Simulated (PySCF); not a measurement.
**Where the electron goes**

Compound: C₇H₇F.
Z-matrix (Å and degrees, PBE0-D3(BJ)/def2-SVP geometry), rows numbered from 1:
```
C 
C   1  1.5012
C   2  1.4007  1  120.98
C   3  1.3933  2  120.81  1   178.46
C   4  1.3932  3  120.68  2     0.11
C   5  1.3891  4  118.14  3     0.02
F   6  1.3338  5  119.18  4   179.77
C   6  1.3890  5  121.98  4    -0.04
H   1  1.0994  2  111.42  3    30.45
H   1  1.1029  2  110.77  3   -88.90
H   1  1.0994  2  111.60  3   151.60
H   3  1.0928  2  119.43  1    -1.65
H   4  1.0926  3  119.84  2   179.90
H   5  1.0911  4  122.21  3   179.76
H   8  1.0922  2  121.29  1     1.67
```

The calculation used TDDFT CAM-B3LYP/def2-SVPD, vertical, gas phase, core orbitals frozen in the response (PySCF 2.14.0, density-fitted response routines).

Frontier orbitals with the atoms that hold most of them (Löwdin shares over 4%, at most four atoms; ? is withheld):

| orbital | ε (eV) | atoms |
| --- | --- | --- |
| HOMO-3 | -11.61 | C4 16%, C5 14%, C3 13%, F7 10% |
| HOMO-2 | -11.28 | C4 12%, C2 11%, C6 11%, C5 10% |
| HOMO-1 | -8.62 | ? |
| HOMO | ? | C3 23%, C5 18%, C6 17%, C2 15% |
| LUMO | 0.59 | ? |
| LUMO+1 | 0.87 | C6 20%, C3 20%, C2 14%, C5 10% |
| LUMO+2 | 1.38 | C1 26%, C3 10%, H9 9%, H12 8% |

Problem. Which atoms hold the HOMO-1, and with what shares?

Solution. C8 (bonded to 2 C and H) 27%; C4 (bonded to 2 C and H) 21%; C2 (bonded to 3 C) 13%; C5 (bonded to 2 C and H) 12%.

Problem. Which atoms hold the LUMO, and with what shares?

Solution. C4 (bonded to 2 C and H) 20%; C8 (bonded to 2 C and H) 18%; C2 (bonded to 3 C) 17%; C5 (bonded to 2 C and H) 16%.

Problem. What is the HOMO energy, and the HOMO–LUMO gap?

Solution. ε(HOMO) = -8.29 eV; the gap is 8.88 eV (0.3265 hartree).

Problem. How does S1 compare with the orbital gap of 8.88 eV?

Solution. S1 is at 5.35 eV (f = 0.012), 3.53 eV below the gap, made of HOMO→LUMO (62%), HOMO-1→LUMO+1 (32%). Without the coupling terms of the response equations the lowest excitation would equal the gap.

Next come S2 at 6.08 eV (f 0.012), HOMO→LUMO+1 (49%), HOMO-1→LUMO (44%); S3 at 6.93 eV (f 0.470), HOMO-1→LUMO (50%), HOMO→LUMO+1 (44%); S4 at 6.97 eV (f 0.0053), HOMO→LUMO+2 (85%); S5 at 7.02 eV (f 0.709), HOMO-1→LUMO+1 (63%), HOMO→LUMO (31%).

Cost: the TDDFT CAM-B3LYP/def2-SVPD run behind this (15 atoms in its input) took 2.2 min of wall time on one thread (processor not recorded).
